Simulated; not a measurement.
C2H5CuS⁺, that is Cu(C2H4)(SH) with one electron fewer, relaxed as a doublet with UKS PBE0-D4/def2-SVP, starting from the PBE0-D4/def2-SVP geometry of the neutral singlet. Force threshold 0.02 eV/Å.

No other spin state of charge 1 was run.

Start:

```xyz
9

Cu    0.002    0.553    0.656
C     0.226   -1.229   -0.335
C    -0.702   -0.455   -0.986
H     1.273   -1.252   -0.654
H    -0.076   -1.993    0.389
H    -1.775   -0.575   -0.803
H    -0.424    0.165   -1.846
S     0.242    2.085    2.132
H     1.234    2.701    1.447
```

| step | energy (eV) | largest force component (eV/Å) | SCF passes |
| --- | --- | --- | --- |
| 1 | -57600.0594 | 0.706 | 36 |
| 2 | -57600.1277 | 0.395 | 39 |
| 3 | -57600.1548 | 0.180 | 41 |
| 4 | -57600.1575 | 0.192 | 42 |
| 5 | -57600.1594 | 0.006 | 41 |
| 6 | -57600.1595 | 0.020 | 46 |
| 7 | -57600.1595 | 0.003 | 35 |
| 8 | -57600.1595 | 0.006 | 37 |
| 9 | -57600.1596 | 0.164 | 43 |
| 10 | -57600.1602 | 0.054 | 38 |
| 11 | -57600.1634 | 0.031 | 47 |
| 12 | -57600.1650 | 0.256 | 43 |
| 13 | -57600.1666 | 0.390 | 47 |
| 14 | -57600.1797 | 0.080 | 48 |
| 15 (rejected) | -57600.1787 | 0.215 | 44 |
| 16 | -57600.1823 | 0.036 | 44 |
| 17 | -57600.1845 | 0.058 | 42 |
| 18 (rejected) | -57600.1833 | 0.283 | 43 |
| 19 | -57600.1853 | 0.032 | 44 |
| 20 | -57600.1862 | 0.031 | 45 |
| 21 | -57600.1862 | 0.095 | 44 |
| 22 | -57600.1864 | 0.019 | 37 |

Force components are those of the run's own axes.

End:

| atom | x (Å) | y (Å) | z (Å) |
| --- | --- | --- | --- |
| Cu1 | 0.300 | 0.531 | 0.638 |
| C2 | 0.126 | -1.362 | -0.370 |
| C3 | -0.637 | -0.449 | -1.028 |
| H4 | 1.157 | -1.575 | -0.680 |
| H5 | -0.303 | -2.017 | 0.400 |
| H6 | -1.708 | -0.341 | -0.814 |
| H7 | -0.248 | 0.102 | -1.894 |
| S8 | 0.973 | 2.009 | 2.130 |
| H9 | 0.341 | 3.102 | 1.618 |

By distances, no bond broke or formed. The bond that changes most is Cu1–C2, from 2.05 to 2.15 Å (atoms count from 1).

The force fell under the threshold at step 5, but the optimiser went on and released 0.027 eV more. No frequencies were taken in this run, so the end may be a saddle point.

Run time 69 s (4 threads of Arm Neoverse V1 on a shared host).
